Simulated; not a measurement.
Reactions of `P[SiH]1CS1`.

Gas-phase electronic energies from the program, PBE0-D4/def2-TZVP geometries. CCSD(T)/CBS is the MP2 limit (def2-TZVPP, def2-QZVPP) plus CCSD(T) − MP2 in def2-TZVPP, frozen cores. This one scheme is used for every species. For Se outer-core shells are correlated without core-valence functions, which leaves a few kJ/mol of doubt a bond. Scalar relativity is left out up to krypton. One conformer a species, not always the lowest.

```json
{"reaction": "`P[SiH]1CS1` + `CB(N)O` → `CB(N)P` + `O[SiH]1CS1`", "CCSD(T)/CBS(def2) (kcal/mol)": "?"}
{"reaction": "`P[SiH]1CS1` + `PBS` → `PBSP` + `C1[SiH2]S1`", "CCSD(T)/CBS(def2) (kcal/mol)": "5.7"}
{"reaction": "`P[SiH]1CS1` + `C[O][AlH2]` → `[AlH2][O]P` + `C[SiH]1CS1`", "CCSD(T)/CBS(def2) (kcal/mol)": "-17.4"}
{"reaction": "`P[SiH]1CS1` + `Cl[SiH2][SeH]` → `P[SiH2][SeH]` + `Cl[SiH]1CS1`", "CCSD(T)/CBS(def2) (kcal/mol)": "-0.3"}
{"reaction": "`P[SiH]1CS1` + `F[SiH2]F` → `F[SiH]1CS1` + `F[SiH2]P`", "CCSD(T)/CBS(def2) (kcal/mol)": "6.8"}
{"reaction": "`P[SiH]1CS1` + `C[Si](N)(F)Cl` → `Cl[SiH]1CS1` + `C[Si](N)(F)P`", "CCSD(T)/CBS(def2) (kcal/mol)": "4.6"}
{"reaction": "`P[SiH]1CS1` + `C[Si](C)(C)O` → `C[SiH]1CS1` + `C[Si](C)(O)P`", "CCSD(T)/CBS(def2) (kcal/mol)": "?"}
{"reaction": "`P[SiH]1CS1` + `OB(F)F` → `FB(F)OP` + `C1[SiH2]S1`", "CCSD(T)/CBS(def2) (kcal/mol)": "13.5"}
```

**Question.** Fill in the missing values. (Best estimate.)

**Answer.** The program gave: `P[SiH]1CS1` + `CB(N)O` → `CB(N)P` + `O[SiH]1CS1`: +6.4 kcal/mol; `P[SiH]1CS1` + `C[Si](C)(C)O` → `C[SiH]1CS1` + `C[Si](C)(O)P`: +0.9 kcal/mol.

Largest T1 diagnostic: 0.016, for `PBSP`.

Wall times of runs on species here (5 to 15 atoms): PBE0-D4/def2-TZVPP single point (22 runs), 0.6 to 9 s each on 2 to 4 threads; PBE0-D4/def2-TZVP vibrational analysis (21 runs), 4.1 s to 3.8 min each on 2 to 4 threads, plus one NVIDIA H100 GPU for one of the runs. They ran on various AMD EPYC, Arm Neoverse and Intel Xeon processors (where recorded). Some hosts and some GPUs were shared, and the program was a development build.
